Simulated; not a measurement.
Species: Ac+. Configuration: [Rn] 7s2 (the NIST ground configuration).

All-electron calculation, scalar-relativistic Kohn-Sham, SOGGA, spin-polarised, spherical densities, finite nucleus; Fermi nuclear charge, rms radius 5.6697 fm. Program: a radial shooting solver on a logarithmic mesh with Libxc functionals.

Energy parts (eV):
part                       energy
total                  -698901.83
kinetic                 810344.23
electron-nucleus      -1758869.72
Hartree                 261524.10
exchange-correlation    -11900.44

Orbitals (lengths in bohr, moments of r in powers of bohr; r(max) is where P^2 peaks):
\begin{tabular}{lrrr}
orbital & occ. & eigenvalue (eV) & r(max) \\ \hline
1s & 2 & -106961.4 & 0.008621 \\
2s & 2 & -19754.56 & 0.05082 \\
2p & 6 & -16603.16 & 0.04303 \\
3s & 2 & -4931.602 & 0.1436 \\
3p & 6 & -4048.532 & 0.1455 \\
3d & 10 & -3240.026 & 0.1188 \\
4s & 2 & -1230.274 & 0.3205 \\
4p & 6 & -941.2520 & 0.3409 \\
4d & 10 & -636.1916 & 0.3446 \\
4f & 14 & -307.9058 & 0.3019 \\
5s & 2 & -269.4998 & 0.6740 \\
5p & 6 & -182.1764 & 0.7485 \\
5d & 10 & -87.2060 & 0.8570 \\
6s & 2 & -47.5966 & 1.461 \\
6p & 6 & -26.9963 & 1.744 \\
7s & 2 & -9.2109 & 3.550 \\
6d & 0 & -8.1697 & 2.524 \\
7p & 0 & -5.4669 & 4.543 \\
\end{tabular}

The highest occupied level is 7s at -9.211 eV. For comparison, the ionisation energy in NIST's Atomic Spectra Database is 11.75 eV (semi-empirical). In exact Kohn-Sham theory the highest level is minus the ionisation energy, but local and semilocal functionals leave it too shallow, through self-interaction and a potential that decays too fast; potentials with the right tail come closer. The electron density at the nucleus is 5.302e+06 e/bohr^3 (large components only).

Run on one thread of a shared host, so times are rough (Arm Neoverse N1): 0.44 s of CPU time, 0.44 s wall, 14 iterations on 2398 mesh points.

Beside tabulated values, note that scalar-relativistic runs lack spin-orbit coupling.
